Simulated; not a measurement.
Reaction (ligand exchange at the Si–O bond): `OC(=[Se])O[SiH3]` + `NCN` → `NCN[SiH3]` + `OC(O)=[Se]`

Gas-phase electronic energies from the program, PBE0-D4/def2-TZVP geometries. CCSD(T)/CBS adds triple-zeta CCSD(T) − MP2 to the extrapolated MP2 energy (def2 sets, frozen cores). DFT in def2-TZVPP. For Se outer-core shells are correlated without core-valence functions, which leaves a few kJ/mol of doubt a bond. Scalar relativity is left out up to krypton. One conformer a species, not always the lowest.

(1) Is it downhill or uphill in electronic energy at CCSD(T)/CBS, and by how much? (An estimate is asked.)

(2) What do these levels give: PBE-D4, PBE, r2SCAN, MP2/def2-TZVPP, SCS-MP2/def2-TZVPP, CCSD/def2-TZVPP, HF/def2-QZVPP, MP2/def2-QZVPP, SCS-MP2/def2-QZVPP, HF/CBS(def2), MP2/CBS(def2), CCSD/CBS(def2)? (Best estimate.)

Largest T1 diagnostic among the species: 0.016.

## Answers

(1) The calculation gave: Uphill: ΔE = +40.4 kJ/mol.

(2) The calculation gave: PBE-D4 33.4, PBE 32.1, r2SCAN 35.1, MP2/def2-TZVPP 39.5, SCS-MP2/def2-TZVPP 39.5, CCSD/def2-TZVPP 38.0, HF/def2-QZVPP 36.2, MP2/def2-QZVPP 40.4, SCS-MP2/def2-QZVPP 40.1, HF/CBS(def2) 36.3, MP2/CBS(def2) 40.8, CCSD/CBS(def2) 39.4 kJ/mol.

In def2-TZVPP, CCSD(T) changes the Hartree–Fock value by +3.3 kJ/mol (the triples alone add +1.0 kJ/mol) and MP2 changes it by +3.7 kJ/mol.

Wall times of runs on species here (6 to 12 atoms): PBE-D4/def2-TZVPP single point (4 runs), 1.9 to 2.4 s each; MP2/def2-QZVPP single point (4 runs), 14 to 21 s each; PBE0-D4/def2-TZVP relaxation (4 runs), 14 to 26 s each; CCSD(T)/def2-TZVPP single point (4 runs), 33 s to 3 min each. They ran on 2 to 4 threads of Arm Neoverse V1 or Arm Neoverse V2. The hosts were shared, and the program was a development build.
